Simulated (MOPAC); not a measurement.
MOPAC input (AM1):

```
AM1 FORCE THERMO(298,298) PRECISE LET UHF MS=0.5 GEO-OK AUX(PRECISION=9) THREADS=1
BiI2

Bi   -0.00526654 1    0.02942931 1   -0.03635215 1
I     3.44046996 1    0.66901698 1   -0.10111300 1
I    -3.46540750 1   -0.52966739 1   -0.07101670 1
```

The input structure is almost linear, with long Bi–I distances of about 3.5 Å; it is not the bent shape expected for the ground state of the BiI2 radical. MOPAC labels it D2h and uses a symmetry number of 4, where a symmetric triatomic has 2. It also treats it as nonlinear, so only one of the two bends is counted as a vibration. The entropy and heat capacity below are therefore not those of real BiI2.

Output:

```
 *******************************************************************************
 **                                                                           **
 **                              MOPAC v23.2.5                                **
 **                                                                           **
 *******************************************************************************
 ** MOPAC's Digital Object Identifier: https://doi.org/10.5281/zenodo.6511958 **
 **                                                                           **
 ** Please cite the open-source release paper for use of this MOPAC version:  **
 ** J. E. Moussa and J. J. P. Stewart (2026)                                  **
 ** MOPAC: An open-source semiempirical molecular orbital program             **
 ** J. Open Source Softw., 11(119), 8025, https://doi.org/10.21105/joss.08025 **
 *******************************************************************************

                              AM1 CALCULATION RESULTS

 *******************************************************************************
 *  AM1        - The AM1 Hamiltonian to be used
 *  GEO-OK     - OVERRIDE INTERATOMIC DISTANCE AND OTHER SAFETY CHECKS
 *  UHF        - UNRESTRICTED HARTREE-FOCK CALCULATION
 *  MS=        - IN MECI, MAGNETIC COMPONENT OF SPIN =  0.5
 *  LET        - OVERRIDE SOME SAFETY CHECKS
 *  PRECISE    - TIGHTER CRITERIA TO BE USED
 *  FORCE      - FORCE CALCULATION SPECIFIED
 *  AUX        - OUTPUT AUXILIARY INFORMATION
 *  THERMO     - THERMODYNAMIC QUANTITIES TO BE CALCULATED
 *******************************************************************************
AM1 FORCE THERMO(298,298) PRECISE LET UHF MS=0.5 GEO-OK AUX(PRECISION=9) THREADS=1
 BiI2

   ATOM   CHEMICAL          X               Y               Z
  NUMBER   SYMBOL      (ANGSTROMS)     (ANGSTROMS)     (ANGSTROMS)

     1      Bi         -0.00526654  *   0.02942931  *  -0.03635215  *
     2       I          3.44046996  *   0.66901698  *  -0.10111300  *
     3       I         -3.46540750  *  -0.52966739  *  -0.07101670  *

          CARTESIAN COORDINATES

    NO.       ATOM           X           Y           Z

     1        Bi         -0.0053      0.0294     -0.0364
     2         I          3.4405      0.6690     -0.1011
     3         I         -3.4654     -0.5297     -0.0710

  I: (AM1): M.J.S. DEWAR AND E. G. ZOEBISCH, THEOCHEM, 180, 1 (1988).
 Bi: (AM1): J. J. P. STEWART, J. MOL. MOD., 10, 155-164 (2004)

           Empirical Formula: Bi I2  =     3 atoms

      MOLECULAR POINT GROUP   :   D2h

          UHF CALCULATION, NO. OF ALPHA ELECTRONS =   10
                           NO. OF BETA  ELECTRONS =    9

          HEAT OF FORMATION =      42.002808 KCALS/MOLE

          CARTESIAN COORDINATE DERIVATIVES

   NUMBER  ATOM         X            Y            Z

     1      Bi     -0.002966    -0.040606     0.000000
     2       I      0.157306     0.018314     0.000000
     3       I     -0.154340     0.022293     0.000000

 DIPOLE           X         Y         Z       TOTAL
 POINT-CHG.    -0.001    -0.027     0.000     0.027
 HYBRID         0.000     0.001     0.000     0.001
 SUM           -0.001    -0.026     0.000     0.026

          GRADIENT NORM =   0.22596

          MOLECULAR WEIGHT =  462.79

          ROTATIONAL CONSTANTS IN CM(-1)

          A =   35.50261870   B =    0.00540770   C =    0.00540688

           PRINCIPAL MOMENTS OF INERTIA IN UNITS OF 10**(-40)*GRAM-CM**2

          A =        0.7885   B =     5176.4629   C =     5177.2514

          ORIENTATION OF MOLECULE IN FORCE CALCULATION

    NO.       ATOM         X         Y         Z

     1         Bi      -0.0006   -0.0353    0.0000
     2          I       3.5045   -0.0353    0.0000
     3          I      -3.5035    0.0934   -0.0000

    FIRST DERIVATIVES WILL BE USED IN THE CALCULATION OF SECOND DERIVATIVES

    FOR POINT-GROUP D2h  THERE ARE   8 UNIQUE SYMMETRY FUNCTIONS.


(To convert to Hartree/Bohr^2, multiply by (10^(-21) x N x a0^2)/(4.184 x 627.51) =  0.0642)

           FORCE MATRIX IN MILLIDYNES/ANGSTROM

                 Bi  1       I  2       I  3
 ------------------------------------------
    Bi    1   0.675684
     I    2   0.338074   0.345892
     I    3   0.338005   0.007906   0.345892

          HEAT OF FORMATION =      42.002808 KCALS/MOLE

          ZERO POINT ENERGY       0.254 KCAL/MOL

           NORMAL COORDINATE ANALYSIS (Total motion = 1 Angstrom)

   Root No.       1         2         3

                 1 B2u     1 Ag      1 B1u

                   9.2      68.7     100.0

           1    0.0069   -0.0000    0.3777
           2    0.3778    0.0000   -0.0069
           3   -0.0000   -0.0000    0.0000
           4   -0.0057    0.4999   -0.3111
           5   -0.3110   -0.0092   -0.0000
           6    0.0000    0.0000    0.0000
           7   -0.0057   -0.4999   -0.3109
           8   -0.3110    0.0092    0.0114
           9    0.0000   -0.0000   -0.0000

           MASS-WEIGHTED COORDINATE ANALYSIS (NORMAL COORDINATES)

   Root No.       1         2         3

                 1 B2u     1 Ag      1 B1u

                   9.2      68.7     100.0

           1    0.0136   -0.0000    0.7404
           2    0.7404    0.0000   -0.0136
           3   -0.0000    0.0000    0.0000
           4   -0.0087    0.7070   -0.4752
           5   -0.4751   -0.0130   -0.0000
           6    0.0000    0.0000    0.0000
           7   -0.0087   -0.7070   -0.4749
           8   -0.4751    0.0130    0.0174
           9    0.0000   -0.0000   -0.0000

          DESCRIPTION OF VIBRATIONS

 VIBRATION          1    1B2u        ATOM PAIR     ENERGY CONTRIBUTION    RADIAL
 FREQUENCY             9.24         Bi1 -- I 3         +50.0% ( 77.1%)      0.0%
 TRANSITION DIPOLE   0.2368         Bi1 -- I 2         +50.0% ( 77.1%)      0.0%
 TRAVEL (Ang.)       0.3103
 REDUCED MASS       75.7956
 EFFECTIVE MASS    169.3943
 FORCE CONSTANT      0.0038

 VIBRATION          2    1Ag         ATOM PAIR     ENERGY CONTRIBUTION    RADIAL
 FREQUENCY            68.73         Bi1 -- I 2         +50.0% ( 69.9%)    100.0%
 TRANSITION DIPOLE   0.0000         Bi1 -- I 3         +50.0% ( 69.9%)    100.0%
 TRAVEL (Ang.)       0.1243
 REDUCED MASS       63.4523
 EFFECTIVE MASS    126.9045
 FORCE CONSTANT      0.1766

 VIBRATION          3    1B1u        ATOM PAIR     ENERGY CONTRIBUTION    RADIAL
 FREQUENCY           100.03         Bi1 -- I 3         +50.0% ( 80.8%)    100.0%
 TRANSITION DIPOLE   2.5755         Bi1 -- I 2         +50.0% ( 80.8%)    100.0%
 TRAVEL (Ang.)       0.0943
 REDUCED MASS       75.7812
 EFFECTIVE MASS    169.3959
 FORCE CONSTANT      0.4468

      SYMMETRY NUMBER FOR POINT-GROUP D2h =  4

          SYSTEM IS A GROUND STATE

 BiI2

          MOLECULE IS NOT LINEAR

          THERE ARE  3 GENUINE VIBRATIONS IN THIS SYSTEM
          THIS THERMODYNAMICS CALCULATION IS LIMITED TO
          MOLECULES WHICH HAVE NO INTERNAL ROTATIONS

                    CALCULATED THERMODYNAMIC PROPERTIES
                                          *
   TEMP. (K)   PARTITION FUNCTION   H.O.F.    ENTHALPY  HEAT CAPACITY ENTROPY
                                   KCAL/MOL   CAL/MOLE    CAL/K/MOL  CAL/K/MOL

 298.00  VIB.     0.2119D+03                  1539.0805     5.9050    15.8087
         ROT.     0.4100D+05                   888.2803     2.9808    24.0874
         INT.     0.8688D+07                  2427.3608     8.8858    39.8960
         TRA.     0.9625D+28                  1480.4672     4.9680    44.2827
         TOT.                       42.003    3907.8279    13.8538    84.1787

   *: NOTE: HEATS OF FORMATION ARE RELATIVE TO THE
            ELEMENTS IN THEIR STANDARD STATE AT 298K
              (=  Standard Enthalpy of Formation).

            Hvib:  Zero-point energy is not included.
                   frequencies of less than zero cm-1 are not included.
            Hrot = (3/2)RT
            Htra = (3/2)RT + pV = (5/2)RT

            Heat capacity is Cp, not Cv

          For more information, see: HTTP://OpenMOPAC.net/Manual/thermochemistry.html

           FORCE CONSTANT IN CARTESIAN COORDINATES (Millidynes/A)

    ATOM   CHEMICAL       X               Y               Z
   NUMBER   SYMBOL  FORCE CONSTANT  FORCE CONSTANT  FORCE CONSTANT

      1      Bi        0.675583        0.005988        0.005274
      2       I        0.345461        0.001413        0.001590
      3       I        0.345461        0.001413        0.001590

 **********************
 *                    *
 * JOB ENDED NORMALLY *
 *                    *
 **********************

 == MOPAC DONE ==
```
